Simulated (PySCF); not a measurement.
CoCp(CS)2, C₇H₅CoS₂ (singlet state).
Bonds: Co1–C2, Co1–C3, Co1–C4, Co1–C5, Co1–C6, Co1–C12, Co1–C14, C2–C3, C2–C6, C3–C4, C4–C5, C5–C6, C12–S13, C14–S15. Hydrogens: H7 on C2; H8 on C3; H9 on C4; H10 on C5; H11 on C6.

Method: PySCF 2.14.0, PBE0-D3(BJ)/def2-SVP geometry optimisation, gas phase; density fitting, grid level 1; the optimiser is geomeTRIC in internal coordinates, started from a GFN2-xTB structure with every atom displaced at random (about 0.03 Å).

Step 4: E = -66598.0047 eV
```
atom  x, y, z in Å  |  force x, y, z in eV/Å
Co1     0.0137   -0.0551   -0.6580   -0.152   0.089  -0.106
C2      1.2060    0.0968    1.0319    0.042  -0.014   0.023
C3      0.4530   -1.1125    1.1076   -0.359   0.032   0.002
C4     -0.9246   -0.7577    1.0740    0.408  -0.074   0.018
C5     -1.0106    0.6729    1.0071   -0.029  -0.051   0.065
C6      0.3021    1.2000    1.0049    0.024   0.012   0.049
H7      2.2930    0.1601    1.0142   -0.002   0.031  -0.021
H8      0.8606   -2.1209    1.1394   -0.006  -0.004  -0.001
H9     -1.7663   -1.4465    1.0833   -0.026  -0.019  -0.014
H10    -1.9366    1.2441    0.9666    0.016   0.029  -0.040
H11     0.5749    2.2521    0.9538    0.003   0.003  -0.027
C12     1.1794   -0.0490   -1.8957    0.102   0.008   0.008
S13     2.2508   -0.0061   -3.0175   -0.025  -0.026   0.022
C14    -1.1973   -0.0838   -1.8538   -0.062   0.008  -0.007
S15    -2.3310   -0.0706   -2.9137    0.067  -0.022   0.029
```

Step 5: E = -66598.0087 eV
```
atom  x, y, z in Å  |  force x, y, z in eV/Å
Co1     0.0090   -0.0475   -0.6568   -0.093   0.088  -0.098
C2      1.2076    0.0971    1.0334   -0.019  -0.011  -0.021
C3      0.4509   -1.1119    1.1062   -0.128   0.005  -0.010
C4     -0.9208   -0.7571    1.0751    0.146  -0.111   0.015
C5     -1.0103    0.6724    1.0140    0.016   0.046   0.015
C6      0.3034    1.2007    1.0109   -0.012  -0.026   0.028
H7      2.2940    0.1639    1.0058    0.003   0.008  -0.001
H8      0.8524   -2.1231    1.1300    0.017   0.008   0.006
H9     -1.7604   -1.4503    1.0774   -0.007   0.020   0.002
H10    -1.9343    1.2460    0.9647    0.007   0.011  -0.007
H11     0.5758    2.2524    0.9523    0.004   0.006  -0.004
C12     1.1799   -0.0431   -1.8916    0.020  -0.017   0.055
S13     2.2551   -0.0152   -3.0087    0.017  -0.010  -0.016
C14    -1.2033   -0.0799   -1.8527    0.025  -0.003   0.052
S15    -2.3320   -0.0804   -2.9159    0.005  -0.013  -0.018
```

Question: Estimate the geometry and energy of step 6. (The exact step hangs on the optimiser's Hessian estimate; all steps are aligned on step 5, rigid shifts and turns removed.)

Answer: E = -66598.0102 eV, largest force 0.108 eV/Å
```
atom  x, y, z in Å  |  force x, y, z in eV/Å
Co1     0.0043   -0.0410   -0.6572   -0.046   0.086  -0.048
C2      1.2070    0.0970    1.0312   -0.009  -0.005  -0.029
C3      0.4488   -1.1119    1.1021    0.036  -0.024  -0.007
C4     -0.9188   -0.7577    1.0754   -0.017  -0.036   0.007
C5     -1.0098    0.6732    1.0195    0.020   0.041  -0.005
C6      0.3037    1.2010    1.0160   -0.014  -0.020   0.010
H7      2.2933    0.1658    0.9982    0.001  -0.007   0.008
H8      0.8504   -2.1231    1.1219    0.016   0.007   0.004
H9     -1.7582   -1.4505    1.0759   -0.019   0.011   0.006
H10    -1.9319    1.2497    0.9690   -0.004  -0.005   0.010
H11     0.5767    2.2527    0.9563    0.001   0.002   0.005
C12     1.1798   -0.0390   -1.8884   -0.008  -0.030   0.045
S13     2.2589   -0.0232   -3.0018    0.021  -0.001  -0.014
C14    -1.2074   -0.0771   -1.8522    0.036  -0.014   0.028
S15    -2.3297   -0.0920   -2.9218   -0.014  -0.004  -0.021
```

The energy changes by -0.0015 eV. The first-order estimate −F·Δx gives -0.0023 eV and the mean of the old and new forces, exact on a quadratic surface, -0.0015 eV. The step makes an angle of 73° with the force vector and moves no atom by more than 0.013 Å.

What follows is the cost of the whole optimisation. The run took 2.4 min wall, 6.0 min CPU on 2 threads of an Intel Xeon 6975P-C, no GPU (shared host), and the process peaked at 0.96 GiB of memory.
